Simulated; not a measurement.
All-electron atom: Xe+ in [Kr] 4d8 5s2 5p5 5d2 (not the ground configuration). Calculated with a radial shooting solver on a logarithmic mesh with Libxc functionals: scalar-relativistic Kohn-Sham, PBE, spin-polarised, spherical densities, finite nucleus; open shells are filled with parallel spins first (spin-orbit coupling, left out, can overturn this in heavy ions); Fermi nuclear charge, rms radius 4.7859 fm.

X-ray form factor f0, the Fourier transform of the density (f0(0) = 53):

| sin(theta)/lambda (1/angstrom) | f0 (electrons) |
|---|---|
| 0.05 | 51.897 |
| 0.1 | 49.128 |
| 0.15 | 45.698 |
| 0.2 | 42.305 |
| 0.25 | 39.251 |
| 0.3 | 36.595 |
| 0.4 | 32.236 |
| 0.5 | 28.649 |
| 0.6 | 25.550 |
| 0.8 | 20.749 |
| 1 | 17.592 |
| 1.25 | 14.813 |
| 1.5 | 12.429 |
| 2 | 8.529 |

Timing: the run behind this took 0.36 s of wall time on one thread (processor not recorded).
